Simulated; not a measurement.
Start from `C=C(O)Br` and change one atom or group to get `C=C(Cl)Br`.

PBE0-D4/def2-TZVP geometries, multiplicity 1. Each molecule was computed in one conformer, which needn't be the lowest.

Scalar relativity is left out up to krypton. Spin–orbit coupling is left out; it splits and shifts lone-pair levels of the heavy atoms by tenths of an eV.

| property | `C=C(O)Br` |
| --- | --- |
| HOMO–LUMO gap (B3LYP/def2-TZVPP) / eV | 6.55 |
| HOMO energy (ωB97M-V/def2-TZVPP) / eV | -9.21 |
| size of the dipole moment (ωB97M-V/def2-TZVPP) / D | 2.21 |
| LUMO energy (PBE0/def2-TZVPP) / eV | 0.09 |
| ideal-gas entropy at 298 K and 1 bar (rigid rotor, harmonic PBE0-D4/def2-TZVP) / J/(mol·K) | 299 |
| HOMO energy (PBE0/def2-TZVPP) / eV | -7.00 |

Q: Give the same properties after the change, and the shifts. (Estimate.)

A: the program gave:
| property | `C=C(Cl)Br` | shift |
| --- | --- | --- |
| HOMO–LUMO gap (B3LYP/def2-TZVPP) / eV | 6.41 | -0.14 |
| HOMO energy (ωB97M-V/def2-TZVPP) / eV | -9.68 | -0.47 |
| size of the dipole moment (ωB97M-V/def2-TZVPP) / D | 1.27 | -0.94 |
| LUMO energy (PBE0/def2-TZVPP) / eV | -0.66 | -0.75 |
| ideal-gas entropy at 298 K and 1 bar (rigid rotor, harmonic PBE0-D4/def2-TZVP) / J/(mol·K) | 305 | 6 |
| HOMO energy (PBE0/def2-TZVPP) / eV | -7.52 | -0.52 |

With PBE0 the HOMO falls by 0.52 eV and the LUMO falls by 0.75 eV, so the gap narrows by about 0.23 eV. PBE moves the HOMO by -0.56 eV and ωB97M-V by -0.47 eV. The zero-point energy changes by -35.8 kJ/mol with -3 modes. Dipoles are sizes alone; their direction can turn.

B3LYP here is the variant with VWN-RPA as its local correlation; programs differ in this.

Positive LUMOs are unbound, so they and the gaps depend on the basis.

Wall times of runs on species here (6 to 7 atoms): PBE0-D4/def2-TZVPP single point (2 runs), 1.8 to 2.6 s each; B97M-V/def2-TZVPP single point (2 runs), 4 to 8 s each; wB97M-V/def2-TZVPP single point (2 runs), 6 to 10 s each; PBE0-D4/def2-TZVP relaxation (2 runs), 13 to 18 s each; PBE0-D4/def2-TZVP vibrational analysis (2 runs), 54 to 89 s each. They ran on 2 threads of Arm Neoverse V2 (where recorded). Some hosts were shared with other jobs. The program was a development build.
